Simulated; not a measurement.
Computed with PBE-D3(BJ)/def2-TZVP // B3LYP-D3(BJ)/def2-SVP. Gas-phase values, no solvent. One relaxed conformer stands for a flexible species; it need not be the lowest.  In the def2 sets, heavy atoms carry core potentials.

Reference species (SMILES): `[OH][Sb]([OH])[CH]1CCCC1` (neutral, multiplicity 1).

```
Quantity                                  Result
--------------------------------------  --------
LUMO                                    -1.57 eV
HOMO–LUMO gap                            4.20 eV
HOMO                                    -5.77 eV
vertical ionisation energy (Delta-SCF)   8.40 eV
```

After one change: the LUMO falls by 0.39 eV; the HOMO–LUMO gap goes up by 0.14 eV; the HOMO decreases by 0.53 eV; the vertical ionisation energy (Delta-SCF) rises by 0.73 eV.

Problem. Name the change that produced these shifts. The new species is one of these.
(A) `[OH][Sb]([OH])[c]1ccccc1`
(B) `[CH3][Sb]([OH])[OH]` (O–Sb–O–H torsion -90°, O–Sb–O–H torsion -51°)
(C) `C[CH](C)[Sb]([OH])[OH]`
(D) `C=[CH][Sb]([OH])[OH]`

Solution. D, `C=[CH][Sb]([OH])[OH]`
